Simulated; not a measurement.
`N=C(F)BS` + `N[SiH2][CH2][GeH3]` → `N[SiH2]CBS` + `N=[C](F)[GeH3]`  (redistribution)

Computed with an electronic-structure code on PBE0-D4/def2-TZVP structures; ΔE is electronic, products minus reactants. CBS: MP2 limit from def2 TZ/QZ plus the TZ coupled-cluster correction, frozen cores. DFT in def2-TZVPP. B3LYP here is the variant with VWN-RPA as its local correlation; programs differ in this. For Ge outer-core shells are correlated without core-valence functions, which leaves a few kJ/mol of doubt a bond. Scalar relativity is left out up to krypton. One conformer a species, not always the lowest.

Is it downhill or uphill in electronic energy at CCSD(T)/CBS, and by how much? (An estimate is asked.)

Computed: Uphill: ΔE = +0.08 eV.

What do these levels give: PBE-D4, B3LYP-D4, PBE0, B3LYP, HF/def2-TZVPP, SCS-MP2/def2-QZVPP? (Best estimate.)

The calculation gave: PBE-D4 0.02, B3LYP-D4 0.04, PBE0 0.04, B3LYP 0.06, HF/def2-TZVPP 0.07, SCS-MP2/def2-QZVPP 0.07 eV.

Largest T1 diagnostic among the species: 0.016.

Wall-clock times of runs on species here: PBE0-D4/def2-TZVP vibrational analysis (2 runs), 57 s to 2.3 min each. They ran on 2 to 4 threads of Arm Neoverse V1 (where recorded). Some shared hosts; development build.
